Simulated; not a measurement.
`[AlH2][SiH]1CSC1` + HCl → `[AlH2][Cl]` + `C1[SiH2]CS1` at 600 K and 1 bar (cleavage of the Al–Si bond).

Calculated with an electronic-structure code (gas phase, PBE0-D4/def2-TZVP geometries, no zero-point term in ΔE). CCSD(T)/CBS adds triple-zeta CCSD(T) − MP2 to the extrapolated MP2 energy (def2 sets, frozen cores). This one scheme is used for every species. Close contacts that the SMILES don't draw, and that count in the energies: S···Al 2.51 Å in `[AlH2][SiH]1CSC1`; S···Si 2.59 Å in `C1[SiH2]CS1`.

```csv
species,CCSD(T)/CBS energy (Eh),H − E (kJ/mol),S (J/(mol·K))
`[AlH2][SiH]1CSC1`,-1009.17213,276.7,447.6
HCl,-460.38127,35.4,207.2
`[AlH2][Cl]`,-703.04476,67.3,293.7
`C1[SiH2]CS1`,-766.55674,242.2,386.1
```

H − E and S are ideal-gas, rigid-rotor, harmonic terms from PBE0-D4/def2-TZVP. 1 Eh = 2625.50 kJ/mol, R = 8.31446 J/(mol·K).

Q: By hand: ΔE, ΔH, ΔS and ΔG.

A: ΔE = (-703.04476) + (-766.55674) − (-1009.17213) − (-460.38127) = -0.04810 Eh = -126.3 kJ/mol. Δ(H − E) = 67.3 + 242.2 − 276.7 − 35.4 = -2.6, so ΔH = -128.9 kJ/mol. ΔS = 293.7 + 386.1 − 447.6 − 207.2 = 25.0 J/(mol·K). ΔG = -128.9 − 600 × (25.0)/1000 = -143.9 kJ/mol.

Q: By hand: the equilibrium constant, and the temperature at which ΔG would vanish if ΔH and ΔS stayed fixed.

A: log₁₀ K = −ΔG/(RT ln 10) = 12.5. ΔH and −TΔS have one sign here, so there is no such temperature.

ΔH outweighs TΔS. A doubt of 5 kJ/mol in ΔE shifts log₁₀ K by 0.4 here. These are equilibria of isolated gas molecules and say nothing of rates. Largest T1 diagnostic: 0.012 (customary marks: 0.02 for closed shells, 0.045 for open ones).

Wall times of runs on species here (2 to 12 atoms): PBE0-D4/def2-TZVP relaxation (4 runs), 0.65 to 27 s each; PBE0-D4/def2-TZVP vibrational analysis (4 runs), 1.5 s to 4.2 min each. They ran on 2 to 4 threads of AMD EPYC 9R45 or Arm Neoverse V1 (where recorded). Some hosts were shared, and the program was a development build.
